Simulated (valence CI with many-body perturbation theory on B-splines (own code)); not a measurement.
**Level structure of No⁹⁷⁺**

Method: valence CI with perturbative core correlation (CI+MBPT): three valence electrons over a frozen Dirac-Fock core [He], a basis of 11 s, 11 p, 9 d, 7 f, 5 g, 2 h, 1 i functions for each j, with the one-electron correlation potential Σ1 (screened to all orders), the two-electron term Σ2, the three-electron term Σ3, Breit, model QED; selected single and double excitations, second order for the rest (own B-spline code, finite nucleus).

No measured spectrum was set against this ion. As an estimate, large intervals hold to a few tenths of a per cent, small ones and those within an open d or f shell to about a per cent.

Levels 46 to 82 of 82, with energies above the lowest level, (2s^2 2p1/2) J=1/2. "Leading %" is the weight of the configuration and term that name the level; weights of strongly mixed levels are sums over their largest components and can fall short. In the jj column 3d3/2^4 stands for four electrons in 3d with j = 3/2. Lifetimes count E1, E2, E3, M1 and M2 decay at the calculated energies, and are blank where another channel may lead or the interval is too uncertain; long ones can be off by a factor of two.

```tsv
No.	Configuration	Term	J	E (× 10³ cm⁻¹)	Leading %	Lifetime	g	Leading jj
46	2s 2p 3s	2P°	1/2	250690	89	424 as	0.811	2s 2p3/2 3s (100 %)
47	2s 2p 3p	2D	5/2	250720	44	442 as	1.261	2s 2p3/2 3p1/2 (100 %)
48	2s 2p 3p	4P	3/2	250750	45	1.11 fs	1.580	2s 2p3/2 3p1/2 (100 %)
49	2s 2p 3s	2P°	3/2	250820	82	770 as	1.346	2s 2p3/2 3s (100 %)
50	2s 2p 3p	2P	1/2	251870	45	369 as	1.254	2s 2p3/2 3p1/2 (99 %)
51	2s 2p 3p	2D	3/2	251880	60	556 as	0.939	2s 2p3/2 3p1/2 (99 %)
52	2p2 3s	4P	3/2	253400	88	917 as	1.619	2p1/2 2p3/2 3s (100 %)
53	2p2 3s	2D	5/2	253500	66	840 as	1.261	2p1/2 2p3/2 3s (100 %)
54	2p2 3s	2P	1/2	253530	66	477 as	1.263	2p1/2 2p3/2 3s (99 %)
55	2p2 3s	2D	3/2	253610	64	500 as	0.904	2p1/2 2p3/2 3s (99 %)
56	2p2 3p	4P°	1/2	254210	50	259 as	1.707	2p1/2 2p3/2 3p1/2 (100 %)
57	2p2 3p	4D°	3/2	254240	53	261 as	1.084	2p1/2 2p3/2 3p1/2 (100 %)
58	2p2 3p	2F°	5/2	254300	51	262 as	0.995	2p1/2 2p3/2 3p1/2 (100 %)
59	2p2 3p	2P°	3/2	255090	44	265 as	1.261	2p1/2 2p3/2 3p1/2 (99 %)
60	2s2 4s	2S	1/2	255830	98	1.02 fs	1.977	2s^2 4s (98 %)
61	2s2 4p	2P°	1/2	256290	98	1.79 fs	0.642	2s^2 4p1/2 (98 %)
62	2s 2p 4s	4P°	1/2	258340	79	1.06 fs	2.222	2s 2p1/2 4s (100 %)
63	2s 2p 4s	4P°	3/2	258650	56	1.02 fs	1.479	2s 2p1/2 4s (100 %)
64	2s 2p 4p	4D	1/2	258730	68	970 as	0.342	2s 2p1/2 4p1/2 (100 %)
65	2s 2p 4s	2P°	1/2	258760	90	1.09 fs	0.736	2s 2p1/2 4s (100 %)
66	2s 2p 4p	4D	3/2	259040	38	682 as	1.034	2s 2p1/2 4p1/2 (100 %)
67	2s 2p 4p	4P	1/2	259220	41	1.04 fs	1.727	2s 2p1/2 4p1/2 (100 %)
68	2p2 4s	4P	1/2	262690	44	1.07 fs	1.977	2p1/2^2 4s (98 %)
69	2p2 4p	2P°	1/2	263050	48	499 as	0.641	2p1/2^2 4p1/2 (98 %)
70	2s2 4p	2P°	3/2	263090	98	4.74 fs	1.316	2s^2 4p3/2 (98 %)
71	2s2 4d	2D	3/2	263350	99	311 as	0.782	2s^2 4d3/2 (99 %)
72	2s2 4d	2D	5/2	264940	98	377 as	1.184	2s^2 4d5/2 (98 %)
73	2s2 4f	2F°	5/2	265050	98	734 as	0.840	2s^2 4f5/2 (98 %)
74	2s 2p 4p	4P	3/2	265590	30	2.09 fs	1.362	2s 2p1/2 4p3/2 (100 %)
75	2s2 4f	2F°	7/2	265790	98	773 as	1.127	2s^2 4f7/2 (98 %)
76	2s 2p 4d	4F°	3/2	265810	57	605 as	0.688	2s 2p1/2 4d3/2 (100 %)
77	2s 2p 4p	2D	5/2	265920	43	4.89 fs	1.282	2s 2p1/2 4p3/2 (100 %)
78	2s 2p 4p	2D	3/2	265930	39	1.26 fs	1.247	2s 2p1/2 4p3/2 (100 %)
79	2s 2p 4p	2P	1/2	265940	45	916 as	1.373	2s 2p1/2 4p3/2 (100 %)
80	2s 2p 4d	2F°	5/2	266120	39	1.14 fs	0.964	2s 2p1/2 4d3/2 (100 %)
81	2s 2p 4d	2D°	3/2	266180	28	306 as	0.999	2s 2p1/2 4d3/2 (100 %)
82	2s 2p 4d	4D°	1/2	266200	51	255 as	0.482	2s 2p1/2 4d3/2 (100 %)
```

Time and hardware: the calculation behind this took 99 s on one thread of Arm Neoverse V2. The host was shared with other jobs, which can slow a run.
